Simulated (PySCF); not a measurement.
Species: C5H7OS (doublet state).
Cartesian coordinates in Å at the GFN2-xTB level; atoms count from 1:
```xyz
14
C5H7OS angstrom
C      1.8144   -0.6037   -0.1149
C      0.8070    0.4834    0.2502
S     -0.0272    0.1247    1.8329
C     -1.4913   -0.3363    1.0696
C     -1.6281    0.1497   -0.3205
C     -0.2717    0.5757   -0.8236
O     -0.0281    0.9367   -1.9431
H      2.6159   -0.6381    0.6188
H      1.3237   -1.5743   -0.1451
H      2.2358   -0.3912   -1.0954
H      1.3179    1.4445    0.3458
H     -2.3273   -0.5720    1.6964
H     -2.3024    1.0159   -0.4046
H     -2.0393   -0.6155   -0.9886
```

Identity: `C[C@@H]1S[CH]CC1=O` [radical].

Method used: PySCF 2.14.0, UKS B3LYP, pcH-1 on C H O S, non-relativistic, mean-field spin-orbit, GIAO. Geometry: GFN2-xTB, one conformer, isolated molecule. The geometry wasn't refined by DFT: couplings that depend on bond lengths, twists or pyramidal angles can differ widely from those at the functional's own minimum. No stability test was run, so a lower SCF solution isn't excluded.

Q: Break the g tensor into its mass correction, gauge correction and orbital-Zeeman/spin–orbit terms.

A: 
| Δg (ppt) | 1 | 2 | 3 |
| --- | --- | --- | --- |
| relativistic mass correction | -0.17 | -0.17 | -0.17 |
| gauge correction | 0.00 | 0.04 | 0.03 |
| orbital Zeeman/spin–orbit | -0.13 | 1.46 | 6.37 |
| total | -0.30 | 1.33 | 6.23 |

So g = 2.00202, 2.00365, 2.00855 and g_iso = 2.00474; the tensor is rhombic: the two nearest values differ by 25 % of g3 − g1. Axes: g2 points within 15° of the S3–C4 bond and g3 points within 11° of the C2–S3 bond.

Q: What effective moment and Curie constant follow for a powder?

A: With the mean of g² = 4.0190 and S(S+1) = 0.75: μ_eff = √(⟨g²⟩S(S+1)) = 1.736 μB and χT = 0.12505·⟨g²⟩·S(S+1) = 0.377 cm³ K/mol (cgs; spin-Hamiltonian part alone).

Q: What are the electron Larmor frequencies g μB B/h along the three axes at 3350 mT?

A: 93.8695, 93.9458, 94.1757 GHz for g1, g2 and g3, a range of 306.2 MHz.

Q: In a frozen sample, at which fields do the three g values resonate at 9.5, 34, 94 and 263 GHz (hyperfine left aside), and which band first spreads them over more than twice a line width of 0.3 mT?

A: 
```csv
band,GHz,B(g3) mT,B(g2) mT,B(g1) mT,spread mT
X,9.5,337.93,338.76,339.03,1.10
Q,34.0,1209.44,1212.40,1213.39,3.94
W,94.0,3343.75,3351.93,3354.66,10.91
J,263.0,9355.38,9378.28,9385.90,30.51
```

The spread grows in proportion to the frequency. X band is the first where it exceeds 0.6 mT.

The Mulliken spin populations are largest on C4 (+0.83), S3 (+0.20) and C5 (-0.06). The angles at C4 add up to 355.3°, so it is nearly planar; its axial dipolar tensor and the negative coupling of its proton fit spin in a p orbital normal to that plane.

The HOMO–LUMO gaps are 3.59 eV among the α and 5.61 eV among the β orbitals.

Cost: the PySCF run behind this (14 atoms in its input) needed 77 s of wall time on one thread of Arm Neoverse V2, with a peak memory of 0.96 GiB. The host was shared with other jobs, which can slow a run.
